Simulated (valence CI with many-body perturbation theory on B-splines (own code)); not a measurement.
# Energy levels of Bh LXVIII

Method: relativistic CI+MBPT: four valence electrons over a frozen Dirac-Fock core [Kr], radial functions for each j: 7 s, 7 p, 8 d, 6 f, 4 g, 1 h, with the one-electron correlation potential Σ1 (screened to all orders), the two-electron term Σ2, the three-electron term Σ3, Breit, model QED; selected single and double excitations, second order for the rest, scaled by the run's own slope (own B-spline code, finite nucleus).

The last digits are not significant, and no measured levels were compared; by estimate large intervals hold to a few tenths of a per cent, small ones and those within an open d or f shell to about a per cent. The list stops below the first excitations out of the core. Only levels of the ground parity were solved; by the run's estimate the other parity begins above the list, which can be wrong where configurations are misplaced.

Levels 1 to 5 of 5, with energies above the lowest level, (4d3/2^4) J=0. "Leading %" is the weight of the configuration and term that name the level; weights of strongly mixed levels are sums over their largest components and can fall short, so below about 35 % the name and the second component can differ from the true leading terms, or belong to a minority configuration. In the jj column 3d3/2^4 stands for four electrons in 3d with j = 3/2. Lifetimes count E1, E2, E3, M1 and M2 decay at the calculated energies, and are blank where another channel may lead or the interval is too uncertain; long ones can be off by a factor of two.

```tsv
No.	Configuration	Term	J	E (cm⁻¹)	Leading %	g	Lifetime	Leading jj
1	4d4	3P	0	0	62			4d3/2^4 (100 %)
2	4d4	5D	1	967170	52	1.490	49.2 ns	4d3/2^3 4d5/2 (100 %)
3	4d4	1G	4	1033600	27	1.045		4d3/2^3 4d5/2 (100 %)
4	4d4	1D	2	1054900	22	1.162	20.0 μs	4d3/2^3 4d5/2 (99 %)
5	4d4	3F	3	1069500	32	1.082		4d3/2^3 4d5/2 (99 %)
```

The ionisation energy to 4d3 2D_3/2 of the next ion comes out as 4888.1 eV (NIST: 4890 ± 40 eV (theoretical)). All 5 levels together are meant to be complete up to 1894500 cm⁻¹.

Run time: the run behind this needed 41 s of wall time on one thread of Arm Neoverse V1. The host was shared with other jobs.
